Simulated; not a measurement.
The structure below was handed to an optimiser as a first guess. IrH5, multiplicity 5.

```xyz
6

Ir     0.0055    -0.0439    -0.0591
H      0.0118    -0.0180     1.6715
H      1.7097     0.0236    -0.4200
H     -0.0293     1.7010    -0.3419
H     -1.6871    -0.0005    -0.4005
H     -0.0106    -1.6623    -0.4500
```
Charge 0, spin multiplicity 5.

Level of theory: CAM-B3LYP/def2-TZVP with def2 ECPs, unrestricted as run.

After 6 energy evaluations the energy has fallen by 1.05 eV and the intended bonds are there, in a shape that is five-coordinate with largest angles of 127° and 127°. The end point (Cs): saddle of order 2, 87i, 67i cm⁻¹. The lowest imaginary mode moves mainly H6, H3, H5, H4. The symmetry of the start probably held the run here.
Displaced along the imaginary mode, the structure relaxes by a further 0.016 eV and now the bonds are those of the previous point, in a shape that is five-coordinate with largest angles of 130° and 121° (now against before: sorted bond angles differing by up to 23°). The end point (C2v): minimum.

Final distances Ir1–H2 1.684 Å, Ir1–H3 1.684 Å, Ir1–H4 1.644 Å, Ir1–H5 1.608 Å, Ir1–H6 1.644 Å; angles at Ir1 65, 65, 103, 103, 103, 103, 117, 121, 121, 130°.

At this level the state lies 4.20 eV above the end found at multiplicity 1. At the end point <S²> = 6.00. Spin–orbit coupling is left out, which matters for heavy atoms. Bonds are judged by distance (1.2 times the sum of covalent radii, 1.32 for bridging hydrogen, 1.5 where pieces are held stiffly; atoms across a flat four-ring of two O, N, S or halogen bridges, and doubly bridged s-block atoms, are not joined).

The first relaxation and Hessian took about 50 core-seconds (a rough figure).
